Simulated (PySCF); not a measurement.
Species: C₆H₆ClO₂ (charge -1).
Atom-mapped SMILES: `[O:1]=[C:2]([O-:3])[C@:4]12[CH2:5][C@:6]([Cl:7])([CH2:8]1)[CH2:9]2`

Geometry (GFN2-xTB, Å), atoms numbered from 1 in this order:
```
atom  x, y, z in Å
O1    -2.507   -0.547   -1.311
C2    -2.081    0.200   -0.433
O3    -2.636    1.054    0.257
C4    -0.528    0.040   -0.124
C5     0.503   -0.902   -0.807
C6     1.237   -0.113    0.260
Cl7    2.999   -0.268    0.641
C8     0.106   -0.371    1.235
C9     0.551    1.157   -0.200
H10    0.380   -1.969   -0.641
H11    0.753   -0.689   -1.843
H12   -0.046   -1.400    1.555
H13   -0.009    0.326    2.061
H14    0.469    1.968    0.519
H15    0.805    1.525   -1.192
```

NICS = −σ at a ghost point: NICS(0) at the centroid of the ring atoms, NICS(1) 1 Å to either side along the normal of their mean plane, zz for the tensor component along that normal. Level: GIAO PBE0/pcSseg-1 (PySCF, non-relativistic, gas phase) on the GFN2-xTB geometry, one conformer.

Ring bond lengths (Å), with Mayer bond orders in brackets: C4–C5 1.554 (0.88), C5–C6 1.516 (0.93), C6–C8 1.515 (0.94), C8–C4 1.555 (0.89); C4–C5 1.554 (0.88), C5–C6 1.516 (0.93), C6–C9 1.515 (0.94), C9–C4 1.555 (0.89).

Q: What do the NICS probes read (ppm)?

A: 
| ring | type | NICS(0) | NICS(1), two faces | NICS(1)zz, two faces | rms pucker (Å) | centre to ring atoms, mean (Å) |
| --- | --- | --- | --- | --- | --- | --- |
| C4–C5–C6–C8 | 4-membered carbocycle; formal bonds all single | -19.7 | -4.8 / -34.0 | -4.2 / -25.4 | 0.31 | 1.04 |
| C4–C5–C6–C9 | 4-membered carbocycle; formal bonds all single | -19.8 | -4.8 / -34.0 | -4.2 / -25.3 | 0.31 | 1.04 |

Q: What can be read from them?

A: 
- C4–C5–C6–C8: mean NICS(1)zz -14.8 ppm, shielded. C4, C5, C6, C8 have four or more neighbours, so the value isn't read as a sign of a π ring current. The two faces differ by 21.2 ppm, so no symmetry operation interchanges them.
- C4–C5–C6–C9: mean NICS(1)zz -14.8 ppm, shielded. C4, C5, C6, C9 have four or more neighbours, so the value isn't read as a sign of a π ring current. The two faces differ by 21.1 ppm, so no symmetry operation interchanges them.

Q: At the first NICS(1) probe listed for ring C4–C5–C6–C9, 1 Å off the ring, how large is the induced field along the normal in 1 T applied along it?

A: NICSzz × B0 = -4.2 ppm × 1 T = -4 μT, against the applied field.

Q: List the ring angles and the Hirshfeld charges of the ring atoms.

A: 
- C4–C5–C6–C8: C4 87.3° (+0.010 e), C5 72.4° (-0.091 e), C6 90.2° (+0.025 e), C8 72.4° (-0.086 e); sum 322.2° against 360° for a flat convex ring.
- C4–C5–C6–C9: C4 87.4° (+0.010 e), C5 72.4° (-0.091 e), C6 90.2° (+0.025 e), C9 72.4° (-0.087 e); sum 322.3° against 360° for a flat convex ring.

Q: What are the shieldings of the ring atoms and their hydrogens in the same run (means over atoms taken as equivalent)?

A: 
```tsv
atoms	environment	σ isotropic (ppm)
C4	sp3 carbon at a ring junction	148.8
C5 (×3)	four-membered-ring carbon	126.2
C6	sp3 C–Cl carbon	127.7
H10 (×6)	methylene hydrogen	30.13
```

On an Arm Neoverse N1 with one thread, on a shared host, this took 55 s wall (grids of density and orbitals included) and 0.92 GiB of memory at its peak. This is the whole shielding run at PBE0/pcSseg-1, SCF included.
